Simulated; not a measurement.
The same group exchange along the group O, S, Se.

Computed with an electronic-structure code on PBE0-D4/def2-TZVP structures; ΔE is electronic, products minus reactants. CCSD(T)/CBS is the MP2 limit (def2-TZVPP, def2-QZVPP) plus CCSD(T) − MP2 in def2-TZVPP, frozen cores. DFT in def2-TZVPP. For Ge, Se outer-core shells are correlated without core-valence functions, which leaves a few kJ/mol of doubt a bond. Scalar relativity is left out up to krypton. Each species was taken in one conformer, which may not be the lowest.

| reaction | CCSD(T)/CBS(def2) (kJ/mol) |
| --- | --- |
| `C[O][GeH2][CH3]` + `[F][GeH2][GeH3]` → `[CH3][GeH]([F])[GeH3]` + `C[O][GeH3]` | ? |
| `C[S][GeH2][CH3]` + `[F][GeH2][GeH3]` → `[CH3][GeH]([F])[GeH3]` + `C[S][GeH3]` | -7 |
| `[CH3][GeH2][Se]C` + `[F][GeH2][GeH3]` → `[CH3][GeH]([F])[GeH3]` + `C[Se][GeH3]` | -7 |

Q: Fill in the missing values. (Estimate.)

A: Computed: `C[O][GeH2][CH3]` + `[F][GeH2][GeH3]` → `[CH3][GeH]([F])[GeH3]` + `C[O][GeH3]`: -1.7 kJ/mol.

Largest T1 diagnostic: 0.012, for `[F][GeH2][GeH3]`.

Wall times of runs on species here: PBE0-D4/def2-TZVP vibrational analysis (7 runs), 56 s to 7.1 min each. They ran on 2 to 4 threads of various AMD EPYC, Arm Neoverse and Intel Xeon processors (where recorded). Some shared hosts; development build.
